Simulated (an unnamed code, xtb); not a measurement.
Final energies of C5H4S (drawn as C=C1C=C1C=S), multiplicity 1 in kcal/mol relative to the start "force-field geometry of the drawing", each level at its own relaxed geometry (xtb for GFN2-xTB, else the unnamed code in def2-TZVP; the unnamed code runs restricted). An optimiser finds the nearest stationary point, so a lower structure may exist.

The structure taken as zero, at PBE0-D3(BJ)/def2-TZVP:

```xyz
10

C     -1.7823    -0.7754    -0.3768
C     -0.7557     0.0488    -0.2096
C     -0.1766     1.3448    -0.2249
C      0.6133     0.3331     0.1210
C      1.8974    -0.1145     0.5252
S      2.2511    -1.6682     0.8250
H     -1.6672    -1.8371    -0.2065
H     -2.7492    -0.4001    -0.6856
H     -0.2865     2.4053    -0.3942
H      2.6558     0.6633     0.6266
```
Charge 0, spin multiplicity 1.

```json
[
 {"start": "force-field geometry of the drawing", "ends at PBE0-D3(BJ) as": "same bonds (Cs)", "GFN2-xTB": "0.0", "PBE0-D3(BJ)": "0.0"},
 {"start": "torsions set: C2-C4-C5-S6 = 120 deg", "ends at PBE0-D3(BJ) as": "same bonds (Cs); against the zero: another conformation or arrangement", "GFN2-xTB": "-0.4", "PBE0-D3(BJ)": "1.3"}
]
```
